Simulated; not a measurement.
Species: No51+. Configuration: [Kr] 4d10 4f5 (the NIST ground configuration).

All-electron calculation, scalar-relativistic Kohn-Sham, exchange-only LDA, spin-polarised, spherical densities, point nucleus; open shells are filled with parallel spins first (spin-orbit coupling, left out, can overturn this in heavy ions). Program: a radial shooting solver on a logarithmic mesh with Libxc functionals.

Energy parts (hartree):
| part | energy |
|---|---|
| total | -34820.6238 |
| kinetic | 43727.5419 |
| electron-nucleus | -85831.8943 |
| Hartree | 7730.0900 |
| exchange | -446.3613 |

Orbitals (lengths in bohr, moments of r in powers of bohr):
orbital  occ.  eigenvalue (hartree)  <1/r>
1s down     1             -5614.640  151.3
1s up       1             -5614.639  151.3
2s up       1             -1165.026  35.65
2s down     1             -1165.004  35.66
2p up       3             -942.8433  27.63
2p down     3             -942.8216  27.63
3s up       1             -367.4939  13.01
3s down     1             -367.1343  13.02
3p up       3             -307.0679  10.81
3p down     3             -306.6729  10.82
3d up       5             -263.9323  9.889
3d down     5             -263.6153  9.898
4s up       1             -155.7584  5.972
4s down     1             -155.2517  5.963
4p up       3             -134.8332  5.143
4p down     3             -134.3729  5.134
4d up       5             -117.9524  4.715
4d down     5             -117.4956  4.705
4f up       5             -102.7120  4.424
4f down     0             -102.1662  4.417

The highest occupied level is 4f up at -2794.9 eV. Summed over all electrons, <r^2> = 2.329 bohr^2, which gives a Langevin (diamagnetic) susceptibility term of -1.84 x 10^-6 cm^3/mol. Spin moment in Bohr magnetons: 5. The density falls to 0.001 e/bohr^3 at r = 0.84 bohr. For comparison, the ionisation energy in NIST's Atomic Spectra Database is 2760 eV (theoretical). In exact Kohn-Sham theory the highest level is minus the ionisation energy, but local and semilocal functionals leave it too shallow, through self-interaction and a potential that decays too fast; potentials with the right tail come closer.

Run time: the run behind this took 0.24 s of wall time on one thread (processor not recorded).
